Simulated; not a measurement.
The numbers below are computed, except where a source is named.
Task: The table gives one normalised radial function P(r) = r R(r) of At84+ in 1s1 (r in bohr). Code: a radial shooting solver on a logarithmic mesh with Libxc functionals. Model: non-relativistic Kohn-Sham, LDA (Slater exchange, Perdew-Wang correlation), spin-unpolarised, spherical densities, point nucleus; relativity is left out, which matters for an element this heavy; without spin polarisation the odd electron is poorly described.

r	P
0.001362	1.8986
0.001585	2.1687
0.001845	2.4695
0.002148	2.8018
0.002481	3.1455
0.002888	3.5373
0.003362	3.9553
0.003914	4.3936
0.004557	4.8430
0.005305	5.2908
0.006176	5.7200
0.00719	6.1094
0.00837	6.4338
0.009666	6.6555
0.01125	6.7711
0.0131	6.7382
0.01525	6.5351
0.01775	6.1512
0.02067	5.5915
0.02406	4.8807
0.02801	4.0638
0.03261	3.2027
0.03766	2.4098
0.04384	1.6606
0.05104	1.0500
0.05942	0.6007
0.06917	0.3059

Which n and l does it have? It may be an empty orbital.

Result: n = 1, l = 0: the number of nodes gives n - l - 1 = 0, the rise at small r (about r^(l+1)) gives l, and the extent must fit the shell. The curve is that of 1s. 1s: eigenvalue -97517 eV, 0 radial nodes, <r> = 0.0177 bohr, 90 % of the charge inside 0.0314 bohr.

Cost: the calculation behind this needed 0.02 s of wall time on one thread (processor not recorded).
